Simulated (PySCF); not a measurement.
Species: Al(SMe)3, C3H9AlS3.
Cartesian coordinates in Å at the PBE0-D3(BJ)/def2-SVP level; atoms count from 1:
```
atom  x, y, z in Å
Al1    0.0064   -0.0028    0.0036
S2     1.3598    0.9873   -1.3842
C3     2.0806   -0.4367   -2.2828
H4     1.7104   -1.4032   -1.9143
H5     3.1715   -0.4066   -2.1642
H6     1.8274   -0.3446   -3.3472
S7    -1.2199    1.1814    1.3556
C8    -0.7114    2.8908    0.9442
H9    -0.2420    3.3415    1.8286
H10   -1.6090    3.4637    0.6770
H11   -0.0031    2.9332    0.1055
S12   -0.1313   -2.1758    0.0406
C13   -1.3780   -2.4600    1.3519
H14   -0.9142   -3.0497    2.1534
H15   -2.2136   -3.0268    0.9205
H16   -1.7680   -1.5257    1.7781
```

Level of theory: delta-SCF UKS SCAN, pcX-2 on the ionised atom, pcseg-1 elsewhere, spin-free X2C in PySCF. The ground state was rerun for each ionised atom, in the same mixed basis as its hole state.

```tsv
ionised atom	basis functions	E(ground) (Eh)	binding energy (eV)
C3	190	-1560.22119	291.352
Al1	201	-1560.25702	1566.825
S2	201	-1560.35468	2476.368
```

**Question.** Fill in the total energy of each core-ionised state.

**Answer.** With binding energy = E(ionised) − E(ground) and 27.2114 eV a hartree:

| atom | binding energy (Eh) | E(ionised) (Eh) |
| --- | --- | --- |
| C3 | 10.7070 | -1549.5142 |
| Al1 | 57.5797 | -1502.6773 |
| S2 | 91.0049 | -1469.3498 |

**Question.** How much do the ground-state energies differ, and what would follow from using one of them for all holes?

**Answer.** They run from -1560.3547 Eh (core basis on S2) to -1560.2212 Eh (on C3), 0.1335 Eh or 3.63 eV apart, though the state is the same; only basis and grid differ. Pairing the ion of C3 with the ground state of S2 would put its binding energy 3.63 eV too high.

Only 1s holes are shown. Atoms equivalent by their bonding share one computed value, that of the first of them. Geometry: PBE0-D3(BJ)/def2-SVP, one conformer, isolated molecule.

Time: 49 s wall; peak memory 0.76 GiB. Hardware: one thread, Arm Neoverse V1 (aarch64), on a shared host.
